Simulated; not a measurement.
Results of a calculation; reference values are marked as such.
All-electron atom: Rf8+ in [Rn] 5f10. Code: a radial shooting solver on a logarithmic mesh with Libxc functionals. Model: non-relativistic Kohn-Sham, TPSS, spin-polarised, spherical densities, point nucleus; open shells are filled with parallel spins first (spin-orbit coupling, left out, can overturn this in heavy ions); meta-GGA in the generalised Kohn-Sham scheme; relativity is left out, which matters for an element this heavy.

Normalised radial functions P(r) = r R(r), r in bohr:

r,5d down,6s up,6p down
0.0004813,0.0000,0.0215,0.0003
0.0005558,0.0000,0.0247,0.0004
0.0006419,0.0000,0.0282,0.0005
0.0007413,0.0000,0.0322,0.0007
0.0008561,0.0000,0.0368,0.0010
0.0009887,0.0000,0.0419,0.0013
0.001142,0.0000,0.0476,0.0017
0.001319,0.0000,0.0539,0.0022
0.001523,0.0001,0.0609,0.0029
0.001759,0.0001,0.0685,0.0039
0.002031,0.0002,0.0768,0.0051
0.002346,0.0002,0.0856,0.0066
0.002709,0.0004,0.0949,0.0087
0.003129,0.0006,0.1045,0.0113
0.003613,0.0009,0.1140,0.0147
0.004173,0.0013,0.1231,0.0191
0.004819,0.0019,0.1314,0.0246
0.005566,0.0029,0.1381,0.0315
0.006428,0.0044,0.1423,0.0402
0.007423,0.0065,0.1432,0.0507
0.008573,0.0096,0.1396,0.0636
0.009901,0.0142,0.1301,0.0788
0.01143,0.0207,0.1137,0.0966
0.01321,0.0300,0.0891,0.1166
0.01525,0.0431,0.0557,0.1383
0.01761,0.0611,0.0138,0.1607
0.02034,0.0858,-0.0357,0.1820
0.02349,0.1185,-0.0897,0.1995
0.02713,0.1610,-0.1437,0.2100
0.03133,0.2145,-0.1907,0.2092
0.03618,0.2791,-0.2223,0.1926
0.04179,0.3533,-0.2290,0.1561
0.04865,0.4370,-0.1998,0.0937
0.05618,0.5129,-0.1334,0.0133
0.06489,0.5723,-0.0320,-0.0812
0.07494,0.5982,0.0913,-0.1768
0.08654,0.5710,0.2125,-0.2544
0.09995,0.4730,0.2992,-0.2913
0.1154,0.2946,0.3181,-0.2673
0.1333,0.0420,0.2468,-0.1729
0.154,-0.2563,0.0872,-0.0171
0.1778,-0.5485,-0.1257,0.1673
0.2053,-0.7649,-0.3265,0.3273
0.2371,-0.8348,-0.4363,0.4033
0.2739,-0.7093,-0.3942,0.3510
0.3163,-0.3838,-0.1886,0.1647
0.3653,0.0910,0.1253,-0.1108
0.4218,0.6176,0.4368,-0.3879
0.4872,1.0775,0.6176,-0.5628
0.5626,1.3677,0.5754,-0.5552
0.6498,1.4377,0.2993,-0.3447
0.7504,1.3059,-0.1325,0.0176
0.8667,1.0444,-0.5879,0.4328
1.001,0.7405,-0.9372,0.7913
1.156,0.4652,-1.0976,1.0085
1.335,0.2576,-1.0562,1.0469
1.542,0.1246,-0.8656,0.9281
1.78,0.0514,-0.6078,0.7105
2.056,0.0176,-0.3638,0.4681
2.375,0.0049,-0.1852,0.2654
2.743,0.0011,-0.0787,0.1274
3.167,0.0002,-0.0271,0.0505
3.658,0.0000,-0.0074,0.0161
4.224,0.0000,-0.0015,0.0040

5d down: eigenvalue -301.71 eV, 2 radial nodes at r = 0.136, 0.356 bohr, <r> = 0.681 bohr, 90 % of the charge inside 0.980 bohr. 6s up: eigenvalue -157.41 eV, 5 radial nodes at r = 0.0184, 0.0675, 0.164, 0.346, 0.720 bohr, <r> = 1.27 bohr, 90 % of the charge inside 1.77 bohr. 6p down: eigenvalue -133.41 eV, 4 radial nodes at r = 0.0574, 0.156, 0.346, 0.746 bohr, <r> = 1.37 bohr, 90 % of the charge inside 1.91 bohr.

The run behind this took 0.34 s of wall time on one thread (processor not recorded).
